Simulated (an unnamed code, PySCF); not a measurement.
Pulling on the O4–H5 bond in GaH5O2 (SMILES O.[OH][GaH2]) (multiplicity 1 held, fragments rigid). Energies count from the point at 0.961 Å.
Geometry at that point (charge 0, multiplicity 1):
```csv
atom,x (Å),y (Å),z (Å)
Ga,0.4684,-0.2602,-0.1640
H,0.8584,-1.5572,0.6207
H,1.4224,0.7688,-0.8582
O,-1.2645,-0.2066,-0.8197
H,-1.7315,-1.0457,-0.7851
O,-0.4406,1.0721,1.3246
H,-1.2664,0.9820,0.8045
H,-0.1617,1.9942,1.2641
```

R- and RO- levels are restricted; in cc, def2 and unpolarised 6-31G sets they are followed outwards from rest. Active spaces are followed from a long bond inwards. Left out are points that failed, MP2 points in a non-variational dive below the minimum, coupled-cluster points behind a sign of a changed root (a jump of the amplitudes, or a one-step jump against full CI or MRCI), small-basis points behind a change of solution, and semi-empirical points at long bonds. Levels need not reach the same state.

Cores are frozen in the correlated methods. Filled d and f shells under p-block atoms count as core. Rows in LANL2DZ carry no dispersion term and start afresh at each structure. LANL2DZ brings its own core potentials from Na on.

Programs: unnamed code; PySCF for LANL2DZ rows.

Energies in eV.

| R (Å) | R-BP86/LANL2DZ | R-B3LYP/cc-pVTZ | R-SCS-MP2/cc-pVTZ | FIC-MRCISD on CASSCF(4,3)/cc-pVTZ | FIC-MRCISD+Q on CASSCF(4,3)/cc-pVTZ |
|---|---|---|---|---|---|
| 0.769 | 1.90 | 1.54 | 1.55 | 1.48 | 1.50 |
| 0.865 | 0.45 | 0.29 | 0.29 | 0.27 | 0.28 |
| 0.961 | 0.00 | 0.00 | 0.00 | 0.00 | 0.00 |
| 1.057 | 0.08 | 0.20 | 0.21 | 0.23 | 0.22 |
| 1.153 | 0.43 | 0.64 | 0.66 | 0.69 | 0.68 |
| 1.297 | 1.16 | 1.49 | 1.53 | 1.56 | 1.55 |
| 1.441 | 1.95 | 2.37 | 2.42 | 2.41 | 2.42 |
| 1.682 | 3.16 | 3.69 | 3.73 | 3.57 | 3.61 |
| 1.922 | 4.13 | 4.74 | 4.74 | 4.32 | 4.39 |
| 2.210 | 4.99 | 5.67 | 5.53 | 4.79 | 4.88 |
| 2.595 | 5.71 | 6.48 | 6.03 | 5.01 | 5.11 |
| 3.075 | left out | 7.05 | 5.95 | 5.07 | 5.18 |

Doubts at one or more of the structures used: a restricted determinant that unrestricted orbitals would lower (R-B3LYP/cc-pVTZ, R-SCS-MP2/cc-pVTZ); active orbitals that take no part (FIC-MRCISD on CASSCF(4,3)/cc-pVTZ, FIC-MRCISD+Q on CASSCF(4,3)/cc-pVTZ).
